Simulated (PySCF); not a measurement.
AlCl2FH2O, neutral, multiplicity 1. Atoms are numbered in the order given.

```xyz
7

Al     0.2644    -0.0915    -0.0569
F      1.7467    -0.8730    -0.0575
Cl    -0.2505     0.9755     1.6919
Cl    -0.4537     0.6098    -1.8925
O     -0.7354    -1.7236     0.3752
H     -1.1796    -1.6384     1.2346
H     -0.1235    -2.4759     0.4303
```

The structure is a stationary point at ωB97X-D3(BJ)/def2-SVP.

Computed with PBE0/def2-TZVP run with PySCF.

ESP charges are fitted to the potential on shells at 1.4 to 2.0 van der Waals radii. Atomic charges (e):

```csv
atom,Mulliken,IAO,ESP fit,Löwdin
Al1,0.62,___,0.68,-1.00
F2,-0.36,-0.60,-0.39,-0.05
Cl3,-0.30,___,-0.30,0.26
Cl4,-0.27,___,-0.25,0.29
O5,-0.46,-0.61,-0.61,0.06
H6,0.38,___,0.41,0.22
H7,0.39,___,0.46,0.22
```

Question: Some entries are withheld; supply them. (An estimate is asked for; the answer gives what the named calculation found.)

Answer: 
- Al1, IAO: 1.17
- Cl3, IAO: -0.41
- Cl4, IAO: -0.38
- H6, IAO: 0.41
- H7, IAO: 0.41
